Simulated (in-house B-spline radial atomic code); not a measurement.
**RPA and G0W0 on wB97X: Ts⁶⁺**

Configuration [Rn] 5f14 6d10 7s1, highest spin, mean-field start wB97X. Computed with a B-spline radial code for spherical atoms: all electrons, scalar-relativistic (spin-free one-electron X2C), finite nucleus, each spin shell either full or empty, empty states to l = 9 with an (l + 1/2)⁻⁴ tail; G0W0 by contour deformation at full frequency.

The configuration is carried over from the isoelectronic series.

Without the two-electron picture change, the correlation of inner shells comes somewhat too large for so heavy an element.

Command:
```bash
python run_gw.py task.json out
```
Settings (radii: box in bohr, nucleus in fm):
```
Z                        117
electrons                111
configuration            [Rn] 5f14 6d10 7s1
hamiltonian              x2c
method                   wb97x
lmax                     9
rms_radius               6.1289
spin_polarised           True
box_radius               9.29
intervals                65
```

Time taken, with all properties: 18 s on 1 thread of Arm Neoverse V1 (shared host).

Energies (hartree):

| term | value |
| --- | --- |
| mean-field total | -53044.44652 |
| Hartree-Fock functional on these orbitals | -53021.91053 |
| direct second order | -12.303 |
| second-order exchange | 2.9547 |
| SOSEX correction | 2.8277 |

(1) What is the RPA correlation energy, and what remains with SOSEX?

Quasi-particle levels (eV):

```json
{"level": "7s up", "occupied": "yes", "mean field": "-88.17", "Σx - vxc": "-1.05", "Σc": "?", "QP weight": "?", "G0W0": "?"}
{"level": "6d down", "occupied": "yes", "mean field": "-98.68", "Σx - vxc": "-2.91", "Σc": "-0.95", "QP weight": "0.964", "G0W0": "-102.54"}
{"level": "6d up", "occupied": "yes", "mean field": "-99.19", "Σx - vxc": "-3.40", "Σc": "-0.62", "QP weight": "0.946", "G0W0": "-103.22"}
{"level": "7s down", "occupied": "no", "mean field": "-78.83", "Σx - vxc": "3.80", "Σc": "-2.78", "QP weight": "0.973", "G0W0": "-77.80"}
```

G0W0 = mean field + (Σx - vxc) + Σc, with Σc (partial-wave tail included) taken at the quasi-particle energy. Only the outer levels were computed. Levels of low weight are left out.

(2) Where does G0W0 put 7s up?

Answers

(1) RPA gives -11.024 hartree (-2.7 eV per electron); RPA + SOSEX gives -8.1959, and the second-order doubles -9.3486 hartree (no singles). RPA lacks exchange-type terms and so overcorrelates at short range.

(2) At -91.10 eV, with Σc = -1.88 eV and a quasi-particle weight of 0.973.
